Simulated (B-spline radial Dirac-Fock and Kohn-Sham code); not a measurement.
The computed values come from a B-spline atomic structure program: Dirac-Fock energy differences between relaxed states, corrected for Breit and QED terms. Free atoms and ions in their tabulated ground configurations, energies from the vacuum level.

Question: Order these levels by binding energy, lowest first.
A. Ra 6s
B. Lu⁺ 5p3/2
C. Sb⁺ 4d5/2
D. Rb⁵⁺ 4s
E. Ta²⁺ 5p1/2
F. Nb³⁺ 4s

Answer: A (42.33 eV), B (43.82 eV), C (48.67 eV), E (67.97 eV), D (100.1 eV), F (101.8 eV).

Question: Order these levels by binding energy, lowest first.
A. Sn 4s
B. Bk⁴⁺ 5d5/2
C. W⁵⁺ 5s
D. Al²⁺ 2p1/2
E. Am²⁺ 5d5/2
F. Al⁵⁺ 2p

Answer: D (104.0 eV), E (131.1 eV), C (150.3 eV), A (154.4 eV), B (176.2 eV), F (194.2 eV).

Question: Order these levels by binding energy, lowest first.
A. Ra⁴⁺ 2p3/2
B. Tl⁶⁺ 2p3/2
C. As⁺ 1s
D. U³⁺ 2p1/2
E. Lr⁵⁺ 2p3/2
F. Fr⁺ 2p3/2

Answer: C (11886.0 eV), B (12752.8 eV), F (15037.6 eV), A (15492.1 eV), D (20978.9 eV), E (22432.3 eV).

Question: Order these levels by binding energy, lowest first.
A. Bh²⁺ 6p3/2
B. Ho⁺ 5p1/2
C. Yb 5p1/2
D. Pr⁴⁺ 5p1/2
E. Lr⁴⁺ 5f
F. Zr 4s

Answer: C (35.86 eV), B (40.42 eV), E (61.20 eV), A (63.75 eV), F (65.05 eV), D (69.39 eV).

Question: Order these levels by binding energy, lowest first.
A. Sg³⁺ 6s
B. Ne⁴⁺ 2p
C. Au⁷⁺ 5d
D. Ba⁵⁺ 4d5/2
E. Hf⁷⁺ 5p
F. Cs²⁺ 4d3/2

Answer: F (102.2 eV), C (110.5 eV), B (124.1 eV), A (130.1 eV), E (136.1 eV), D (154.3 eV).
